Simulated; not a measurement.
# Molecular dynamics of H4CO

Input file:

```yaml
accuracy: low
crystal:
  lattice:
    - [7.61856, 0.0, 0.0]
    - [0.0, 7.61856, 0.0]
    - [0.0, 0.0, 7.61856]
  atoms:
    - { symbol: C, position: [0.72975211, 0.94351047, 0.13570691] }
    - { symbol: O, position: [0.80489859, 0.81917896, 0.25557111] }
    - { symbol: H, position: [0.70938517, 1.0652155, 0.20683626] }
    - { symbol: H, position: [0.8176429, 0.70917895, 0.19482737] }
    - { symbol: H, position: [0.81864261, 0.96899032, 0.02610291] }
    - { symbol: H, position: [0.60311224, 0.89863854, 0.08557231] }
    - { symbol: C, position: [0.13647195, 0.18385771, 0.82842978] }
    - { symbol: O, position: [0.00575509, 0.11235861, 0.71316381] }
    - { symbol: H, position: [0.11736132, 0.32540092, 0.8308627] }
    - { symbol: H, position: [0.03633258, -0.00768574, 0.68819003] }
    - { symbol: H, position: [0.12448914, 0.13196029, 0.96163778] }
    - { symbol: H, position: [0.26825297, 0.1564742, 0.77962156] }
    - { symbol: C, position: [0.83501628, 0.66880899, 0.69456158] }
    - { symbol: O, position: [0.68996462, 0.68284878, 0.57840516] }
    - { symbol: H, position: [0.81927091, 0.54819793, 0.77057379] }
    - { symbol: H, position: [0.72550018, 0.74829268, 0.47397406] }
    - { symbol: H, position: [0.95957432, 0.66122315, 0.6232672] }
    - { symbol: H, position: [0.83891624, 0.78042195, 0.785307] }
    - { symbol: C, position: [0.59531742, 0.17829548, 0.56873724] }
    - { symbol: O, position: [0.64466351, 0.14765827, 0.74682079] }
    - { symbol: H, position: [0.454453, 0.15745359, 0.55715771] }
    - { symbol: H, position: [0.77286228, 0.14107535, 0.74895043] }
    - { symbol: H, position: [0.62613165, 0.31221845, 0.52703548] }
    - { symbol: H, position: [0.66112746, 0.08505449, 0.48252001] }
    - { symbol: C, position: [0.49359394, 0.46903118, 0.03420951] }
    - { symbol: O, position: [0.48130804, 0.28435309, 0.04040568] }
    - { symbol: H, position: [0.3788925, 0.5251395, 0.09880412] }
    - { symbol: H, position: [0.53847163, 0.23768503, -0.06424671] }
    - { symbol: H, position: [0.61092923, 0.51559816, 0.1051746] }
    - { symbol: H, position: [0.49602303, 0.51830068, -0.10052111] }
    - { symbol: C, position: [0.29339803, 0.59250728, 0.468282] }
    - { symbol: O, position: [0.32531999, 0.65558937, 0.64173545] }
    - { symbol: H, position: [0.22649399, 0.46478637, 0.47202366] }
    - { symbol: H, position: [0.44918391, 0.69088767, 0.64230663] }
    - { symbol: H, position: [0.21079591, 0.68555925, 0.39483234] }
    - { symbol: H, position: [0.41695377, 0.57604097, 0.39720935] }
basis:
  ecutwfc: 500.0
kpoints:
  mp_grid: { grid: [1, 1, 1] }
hamiltonian:
  xc: r2scan
  dispersion: d3bj
scf:
  occupations: { method: fermi_dirac, width: 0.02 }
  lower_state_search: "off"
md:
  timestep: 0.5
  n_steps: 40
  ensemble: nvt_langevin
  temperature: 700.0
  initial_velocities: maxwell_boltzmann
  seed: 557013
  friction: 0.02
```

Command:

```bash
$ dft run input.yaml --threads 1 --pin off --max-ram 3072MiB --backend cpu --events-out ev --progress --plain --runs-dir out
```

It starts from a partly relaxed structure (largest force component 0.36 eV/Å).

Output, in part (one step line in 2):

```
md step     0: t =     0.00 fs  T =   680.6 K  F+E_penalty+E_count = -5305.38781145 eV  E_kin = 3.166870 eV  (9 SCF iters)
md step     2: t =     1.00 fs  T =   569.7 K  F+E_penalty+E_count = -5305.00040193 eV  E_kin = 2.651021 eV  (8 SCF iters)
md step     4: t =     2.00 fs  T =   461.3 K  F+E_penalty+E_count = -5304.35596821 eV  E_kin = 2.146498 eV  (8 SCF iters)
md step     6: t =     3.00 fs  T =   417.1 K  F+E_penalty+E_count = -5304.10016706 eV  E_kin = 1.940939 eV  (6 SCF iters)
md step     8: t =     4.00 fs  T =   413.7 K  F+E_penalty+E_count = -5304.18787588 eV  E_kin = 1.925142 eV  (6 SCF iters)
md step    10: t =     5.00 fs  T =   404.3 K  F+E_penalty+E_count = -5304.22172265 eV  E_kin = 1.881424 eV  (8 SCF iters)
md step    12: t =     6.00 fs  T =   380.6 K  F+E_penalty+E_count = -5304.10358593 eV  E_kin = 1.771111 eV  (6 SCF iters)
md step    14: t =     7.00 fs  T =   355.0 K  F+E_penalty+E_count = -5303.93538435 eV  E_kin = 1.651976 eV  (6 SCF iters)
md step    16: t =     8.00 fs  T =   361.0 K  F+E_penalty+E_count = -5303.93359458 eV  E_kin = 1.680075 eV  (6 SCF iters)
md step    18: t =     9.00 fs  T =   432.1 K  F+E_penalty+E_count = -5304.14827791 eV  E_kin = 2.010486 eV  (6 SCF iters)
md step    20: t =    10.00 fs  T =   503.9 K  F+E_penalty+E_count = -5304.33060229 eV  E_kin = 2.344870 eV  (8 SCF iters)
md step    22: t =    11.00 fs  T =   516.1 K  F+E_penalty+E_count = -5304.41189632 eV  E_kin = 2.401767 eV  (6 SCF iters)
md step    24: t =    12.00 fs  T =   485.1 K  F+E_penalty+E_count = -5304.36961777 eV  E_kin = 2.257450 eV  (6 SCF iters)
md step    26: t =    13.00 fs  T =   491.6 K  F+E_penalty+E_count = -5304.16990586 eV  E_kin = 2.287366 eV  (6 SCF iters)
md step    28: t =    14.00 fs  T =   423.9 K  F+E_penalty+E_count = -5303.94022207 eV  E_kin = 1.972375 eV  (6 SCF iters)
md step    30: t =    15.00 fs  T =   409.6 K  F+E_penalty+E_count = -5303.82712868 eV  E_kin = 1.906144 eV  (8 SCF iters)
md step    32: t =    16.00 fs  T =   411.8 K  F+E_penalty+E_count = -5303.80582597 eV  E_kin = 1.916332 eV  (6 SCF iters)
md step    34: t =    17.00 fs  T =   416.5 K  F+E_penalty+E_count = -5303.76107498 eV  E_kin = 1.938075 eV  (6 SCF iters)
md step    36: t =    18.00 fs  T =   427.8 K  F+E_penalty+E_count = -5303.70707975 eV  E_kin = 1.990925 eV  (6 SCF iters)
md step    38: t =    19.00 fs  T =   415.5 K  F+E_penalty+E_count = -5303.73519699 eV  E_kin = 1.933681 eV  (6 SCF iters)
md step    40: t =    20.00 fs  T =   414.6 K  F+E_penalty+E_count = -5303.83298872 eV  E_kin = 1.929333 eV  (8 SCF iters)
```

All steps were run. The mean temperature of the second half is 36 % below the set value. A run of 0.02 ps of so small a system gives no equilibrium averages. Limits of this set-up: coarse k mesh, low accuracy level.

Mean squared displacements from the first frame to the last, about the centre of mass: C 0.02 Å², O 0.02 Å², H 0.13 Å².

Last frame:

```xyz
36
Lattice="7.6186 0.0000 0.0000 0.0000 7.6186 0.0000 0.0000 0.0000 7.6186" Properties=species:S:1:pos:R:3
C 5.535 7.099 1.026
O 6.229 6.397 2.040
H 5.155 7.990 1.452
H 6.649 5.690 1.636
H 6.230 7.403 0.291
H 4.832 6.446 0.554
C 0.958 1.410 6.351
O 0.111 0.899 5.337
H 0.686 2.468 6.548
H 0.415 -0.045 5.382
H 0.792 0.930 7.284
H 2.023 1.474 6.022
C 6.233 5.073 5.327
O 5.233 5.244 4.243
H 5.990 4.035 5.715
H 5.713 5.686 3.495
H 7.179 4.808 4.891
H 6.269 5.832 6.057
C 4.436 1.230 4.297
O 5.009 1.182 5.588
H 3.356 1.246 4.529
H 5.903 0.827 5.467
H 4.615 2.121 3.763
H 4.703 0.374 3.616
C 3.919 3.640 0.254
O 3.703 2.263 0.403
H 3.020 4.296 0.316
H 3.924 1.815 -0.458
H 4.664 3.989 1.113
H 4.497 3.897 -0.631
C 2.172 4.495 3.634
O 2.447 4.919 5.016
H 1.525 3.677 3.795
H 3.389 5.021 4.985
H 1.933 5.317 2.958
H 3.084 4.061 3.272
```

Run time: 11 min on 1 thread of Arm Neoverse V2, on a shared host, peak memory 0.84 GiB.
